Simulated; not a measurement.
Nudged elastic band run: C$_{3}$H$_{8}$OSi

Input file:

```yaml
crystal:
  periodic: [false, false, false]
  atoms:
    - { symbol: Si, position_ang: [-1.092927, 1.095165, 1.098506] }
    - { symbol: C, position_ang: [0.147942, 0.881, -0.315169] }
    - { symbol: C, position_ang: [0.945557, -0.441704, -0.213153] }
    - { symbol: C, position_ang: [0.451466, -1.725937, -0.845131] }
    - { symbol: O, position_ang: [1.586793, -0.979726, -1.44591] }
    - { symbol: H, position_ang: [-1.778733, 2.370636, 0.957191] }
    - { symbol: H, position_ang: [-0.397802, 1.07013, 2.376189] }
    - { symbol: H, position_ang: [-2.07435, 0.021926, 1.072022] }
    - { symbol: H, position_ang: [-0.377591, 0.90583, -1.288567] }
    - { symbol: H, position_ang: [0.863648, 1.726771, -0.311432] }
    - { symbol: H, position_ang: [1.562887, -0.535712, 0.711736] }
    - { symbol: H, position_ang: [0.689383, -2.703025, -0.370271] }
    - { symbol: H, position_ang: [-0.505974, -1.720053, -1.411212] }
magnetization:
  spin_polarized: true
basis:
  gaussian: { orbitals: STO-3G }
hamiltonian:
  xc: pbe
neb:
  order_check: false
  images: 9
  f_tol: 0.05
  max_iterations: 40
  final_atoms:
    - { symbol: Si, position_ang: [-1.25197323, 1.1579617, 1.09117883] }
    - { symbol: C, position_ang: [0.13932266, 0.89779645, -0.17087979] }
    - { symbol: C, position_ang: [0.93924332, -0.37138276, 0.28475452] }
    - { symbol: C, position_ang: [0.39505346, -1.55957988, -0.5754379] }
    - { symbol: O, position_ang: [1.6482629, -0.92357339, -1.20309189] }
    - { symbol: H, position_ang: [-2.02754314, 2.33712127, 0.72890527] }
    - { symbol: H, position_ang: [-0.71590345, 1.35033365, 2.42998748] }
    - { symbol: H, position_ang: [-2.14830954, 0.01072788, 1.10412532] }
    - { symbol: H, position_ang: [-0.30029431, 0.86071993, -1.19262427] }
    - { symbol: H, position_ang: [0.80248896, 1.78533375, -0.12922313] }
    - { symbol: H, position_ang: [2.40677461, -1.48932553, -0.77570532] }
    - { symbol: H, position_ang: [0.55663771, -2.61061891, -0.24540181] }
    - { symbol: H, position_ang: [-0.42346097, -1.48021316, -1.33178831] }
  initial_path:
    images:
      - { positions_ang: [[-1.092927, 1.095165, 1.098506], [0.147942, 0.881, -0.315169], [0.945557, -0.441704, -0.213153], [0.451466, -1.725937, -0.845131], [1.586793, -0.979726, -1.44591], [-1.778733, 2.370636, 0.957191], [-0.397802, 1.07013, 2.376189], [-2.07435, 0.021926, 1.072022], [-0.377591, 0.90583, -1.288567], [0.863648, 1.726771, -0.311432], [1.562887, -0.535712, 0.711736], [0.689383, -2.703025, -0.370271], [-0.505974, -1.720053, -1.411212]] }
      - { positions_ang: [[-1.1044909, 1.0931969, 1.09696865], [0.14484056, 0.86623512, -0.29087242], [0.92158749, -0.45186418, -0.17988221], [0.46160026, -1.72652023, -0.82951044], [1.57555316, -0.97208949, -1.40432641], [-1.78756082, 2.39134479, 0.93435262], [-0.4363891, 1.07774663, 2.39085308], [-2.10112236, 0.03766611, 1.05497256], [-0.36451451, 0.90239263, -1.26055277], [0.86588886, 1.70521996, -0.27132647], [1.66795761, -0.54328608, 0.5378021], [0.68723171, -2.70115983, -0.35922586], [-0.51028297, -1.71358134, -1.40445343]] }
      - { positions_ang: [[-1.11605479, 1.09122881, 1.0954313], [0.14173911, 0.85147024, -0.26657585], [0.89761798, -0.46202435, -0.14661141], [0.47173452, -1.72710346, -0.81388989], [1.56431333, -0.96445298, -1.36274283], [-1.79638865, 2.41205358, 0.91151424], [-0.4749762, 1.08536326, 2.40551716], [-2.12789472, 0.05340622, 1.03792312], [-0.35143801, 0.89895526, -1.23253853], [0.86812972, 1.68366892, -0.23122093], [1.77302821, -0.55086015, 0.3638682], [0.68508042, -2.69929466, -0.34818072], [-0.51459194, -1.70710969, -1.39769486]] }
      - { positions_ang: [[-1.12761869, 1.08926071, 1.09389395], [0.13863767, 0.83670535, -0.24227927], [0.87364846, -0.47218453, -0.11334062], [0.48186879, -1.72768668, -0.79826933], [1.55307349, -0.95681647, -1.32115924], [-1.80521647, 2.43276238, 0.88867586], [-0.5135633, 1.09297988, 2.42018124], [-2.15466707, 0.06914633, 1.02087368], [-0.33836152, 0.8955179, -1.2045243], [0.87037058, 1.66211788, -0.1911154], [1.87809882, -0.55843423, 0.1899343], [0.68292913, -2.69742949, -0.33713558], [-0.5189009, -1.70063803, -1.39093629]] }
      - { positions_ang: [[-1.13918258, 1.08729262, 1.0923566], [0.13553623, 0.82194047, -0.2179827], [0.84967895, -0.48234471, -0.08006982], [0.49200305, -1.72826991, -0.78264877], [1.54183366, -0.94917996, -1.27957565], [-1.81404429, 2.45347117, 0.86583748], [-0.5521504, 1.10059651, 2.43484532], [-2.18143943, 0.08488644, 1.00382424], [-0.32528502, 0.89208053, -1.17651006], [0.87261144, 1.64056684, -0.15100987], [1.98316943, -0.5660083, 0.0160004], [0.68077784, -2.69556432, -0.32609044], [-0.52320987, -1.69416638, -1.38417772]] }
      - { positions_ang: [[-1.15074648, 1.08532452, 1.09081925], [0.13243478, 0.80717559, -0.19368612], [0.82570944, -0.49250489, -0.04679903], [0.50213731, -1.72885314, -0.76702822], [1.53059382, -0.94154345, -1.23799206], [-1.82287212, 2.47417996, 0.8429991], [-0.5907375, 1.10821314, 2.4495094], [-2.20821179, 0.10062655, 0.9867748], [-0.31220853, 0.88864316, -1.14849583], [0.8748523, 1.61901581, -0.11090434], [2.08824004, -0.57358238, -0.1579335], [0.67862656, -2.69369916, -0.3150453], [-0.52751884, -1.68769472, -1.37741915]] }
      - { positions_ang: [[-1.17099183, 1.09985196, 1.09089117], [0.13381236, 0.82529976, -0.18912485], [0.84841622, -0.46828046, 0.01951168], [0.48072054, -1.69499849, -0.72871015], [1.55412763, -0.93794943, -1.23101203], [-1.86380632, 2.44676822, 0.82018033], [-0.61577069, 1.15663724, 2.44560501], [-2.19623134, 0.08264682, 1.01024491], [-0.30982568, 0.88305852, -1.15732152], [0.86037964, 1.65227939, -0.1145681], [2.15194695, -0.75673101, -0.28148786], [0.65422879, -2.67708311, -0.30111661], [-0.50670727, -1.64619841, -1.36829298]] }
      - { positions_ang: [[-1.19123718, 1.11437939, 1.09096308], [0.13518993, 0.84342393, -0.18456359], [0.87112299, -0.44405604, 0.08582239], [0.45930377, -1.66114383, -0.69039209], [1.57766145, -0.93435542, -1.224032], [-1.90474053, 2.41935648, 0.79736157], [-0.64080388, 1.20506134, 2.44170063], [-2.18425089, 0.06466708, 1.03371501], [-0.30744284, 0.87747387, -1.16614721], [0.84590697, 1.68554298, -0.11823185], [2.21565387, -0.93987964, -0.40504223], [0.62983102, -2.66046706, -0.28718791], [-0.48589569, -1.6047021, -1.35916681]] }
      - { positions_ang: [[-1.21148253, 1.12890683, 1.091035], [0.13656751, 0.86154811, -0.18000232], [0.89382977, -0.41983161, 0.1521331], [0.437887, -1.62728918, -0.65207403], [1.60119527, -0.93076141, -1.21705196], [-1.94567473, 2.39194474, 0.7745428], [-0.66583707, 1.25348545, 2.43779625], [-2.17227044, 0.04668735, 1.05718511], [-0.30506, 0.87188923, -1.1749729], [0.8314343, 1.71880657, -0.12189561], [2.27936078, -1.12302827, -0.52859659], [0.60543325, -2.64385101, -0.27325921], [-0.46508412, -1.56320579, -1.35004065]] }
      - { positions_ang: [[-1.23172788, 1.14343427, 1.09110692], [0.13794509, 0.87967228, -0.17544105], [0.91653654, -0.39560719, 0.21844381], [0.41647023, -1.59343453, -0.61375596], [1.62472908, -0.9271674, -1.21007193], [-1.98660893, 2.364533, 0.75172404], [-0.69087026, 1.30190955, 2.43389186], [-2.16028999, 0.02870761, 1.08065522], [-0.30267715, 0.86630458, -1.18379859], [0.81696163, 1.75207016, -0.12555937], [2.3430677, -1.3061769, -0.65215095], [0.58103548, -2.62723496, -0.25933051], [-0.44427254, -1.52170947, -1.34091448]] }
      - { positions_ang: [[-1.25197323, 1.1579617, 1.09117883], [0.13932266, 0.89779645, -0.17087979], [0.93924332, -0.37138276, 0.28475452], [0.39505346, -1.55957988, -0.5754379], [1.6482629, -0.92357339, -1.20309189], [-2.02754314, 2.33712127, 0.72890527], [-0.71590345, 1.35033365, 2.42998748], [-2.14830954, 0.01072788, 1.10412532], [-0.30029431, 0.86071993, -1.19262427], [0.80248896, 1.78533375, -0.12922313], [2.40677461, -1.48932553, -0.77570532], [0.55663771, -2.61061891, -0.24540181], [-0.42346097, -1.48021316, -1.33178831]] }
```

Command:

```bash
$ dft run input.yaml --threads 1 --pin off --max-ram 2048MiB --backend cpu --events-out ev --progress --plain --runs-dir out
```

Output, in part (warnings, iteration lines, the closing report on the highest movable image, with atoms numbered from 0):

```
NEB end point (image 0): max|allowed force component| = 1.378e-2 eV/Å (the criterion of neb.relax_end_points is 1.000e-2)
NEB end point (image 10): max|allowed force component| = 1.875e-2 eV/Å (the criterion of neb.relax_end_points is 1.000e-2)
NEB iter   1: max|band force component| = 1.130e1 eV/Å  barrier→ = 4.6858 eV  barrier← = 1.1378 eV  Δτ_max = 0.1992 Å  (277 SCF iters)
NEB iter   2: max|band force component| = 3.959e0 eV/Å  barrier→ = 3.7225 eV  barrier← = 0.1745 eV  Δτ_max = 0.1084 Å  (253 SCF iters)
NEB iter   3: max|band force component| = 1.547e0 eV/Å  barrier→ = 3.6472 eV  barrier← = 0.0991 eV  Δτ_max = 0.0703 Å  (255 SCF iters)
NEB iter   4: max|band force component| = 4.103e-1 eV/Å  barrier→ = 3.6248 eV  barrier← = 0.0767 eV  CI = image 8  Δτ_max = 0.0384 Å  (255 SCF iters)
NEB iter   5: max|band force component| = 2.316e-1 eV/Å  barrier→ = 3.6222 eV  barrier← = 0.0741 eV  CI = image 8  Δτ_max = 0.0155 Å  (254 SCF iters)
NEB iter   6: max|band force component| = 8.755e-2 eV/Å  barrier→ = 3.6209 eV  barrier← = 0.0729 eV  CI = image 8  Δτ_max = 0.0138 Å  (211 SCF iters)
NEB iter   7: max|band force component| = 3.529e-2 eV/Å  barrier→ = 3.6202 eV  barrier← = 0.0722 eV  CI = image 8  Δτ_max = 0.0000 Å  (450 SCF iters)
Total energy: -12992.60650622 eV, -477.4694823985 hartree
Atom 0 at    -1.231496     1.142814     1.111449 Å, force    -0.013186     0.012938     0.002092 eV/Å
Atom 1 at     0.110716     0.880517    -0.206123 Å, force     0.021703    -0.014231     0.005785 eV/Å
Atom 2 at     0.911087    -0.385388     0.206354 Å, force    -0.012283     0.010754     0.007650 eV/Å
Atom 3 at     0.422176    -1.588565    -0.639921 Å, force     0.010027     0.008625     0.009620 eV/Å
Atom 4 at     1.688370    -1.021435    -1.279082 Å, force    -0.011322     0.000692    -0.034412 eV/Å
Atom 5 at    -1.948810     2.378560     0.828574 Å, force     0.002798    -0.013203     0.000334 eV/Å
Atom 6 at    -0.643496     1.237014     2.437956 Å, force    -0.000906     0.003604    -0.000797 eV/Å
Atom 7 at    -2.182155     0.041628     1.091255 Å, force     0.002719    -0.003459     0.001295 eV/Å
Atom 8 at    -0.366371     0.841584    -1.209809 Å, force    -0.002837     0.004391    -0.004157 eV/Å
Atom 9 at     0.774900     1.767830    -0.184134 Å, force     0.001190     0.002047     0.000484 eV/Å
Atom 10 at     2.336988    -1.205582    -0.464210 Å, force     0.002042    -0.004356     0.014112 eV/Å
Atom 11 at     0.527639    -2.633855    -0.269657 Å, force    -0.007401    -0.005637    -0.000443 eV/Å
Atom 12 at    -0.379248    -1.489821    -1.407851 Å, force     0.007456    -0.002166    -0.001564 eV/Å
Dipole moment:     0.009512    -0.189475    -0.199681 e Å
```

The run converged. A vibrational analysis at the climbing image gives one clearly imaginary mode, 652i cm⁻¹: a first-order saddle point. The orbitals stay closed-shell, which can raise the energy where a bond breaks towards radicals; this wasn't checked here. Limits of this set-up: minimal basis.

Final band (atoms are numbered from 1 in the order of the input):

```tsv
image	path coordinate (Å)	energy (kcal/mol)	C3–H11 (Å)	O5–H11 (Å)
0	0.00	0.0	1.12	2.20
1	0.29	0.1	1.12	2.20
2	0.58	0.8	1.12	2.19
3	0.87	4.7	1.11	2.11
4	1.16	17.9	1.11	1.91
5	1.45	43.1	1.13	1.64
6	1.73	67.7	1.24	1.37
7	2.02	80.6	1.49	1.14
8	2.31	83.5	1.78	1.06
9	2.62	82.2	2.04	1.04
10	2.92	81.8	2.13	1.04
```

The run took 3.5 min on 1 thread of Arm Neoverse V2, with other jobs on the host, peak memory 0.12 GiB.
